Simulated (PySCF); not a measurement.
C3H5 (SMILES [CH]=CC), doublet, geometry from GFN2-xTB.

PySCF was given this input:
```python
from pyscf import gto, scf, dft

mol = gto.M(
    atom='''
C     1.32517045    0.17996425   -0.00948946
C     0.06095864    0.44136230   -0.01602886
H     2.25652235    0.69360547   -0.03009773
H    -0.31124892    1.47566041   -0.05242127
C    -1.04589578   -0.57280156    0.02299841
H    -0.64250733   -1.58055333    0.05836424
H    -1.67008190   -0.40821458    0.90058097
H    -1.67408412   -0.47164793   -0.86130678
''',
    basis='def2-sv(p)',
    spin=1,
    verbose=4,
)

mf = dft.UKS(mol)
mf.xc = 'blyp'
mf.kernel()
mf.analyze()
```

Q: Estimate the total energy that PySCF with BLYP/def2-SV(P) returns for this input.

A: -117.049914 Ha

Q: Give the dipole moment at the level BLYP/def2-SV(P).

A: 0.73 D

These values belong to the state on which the SCF converged, which isn't shown to be the lowest.
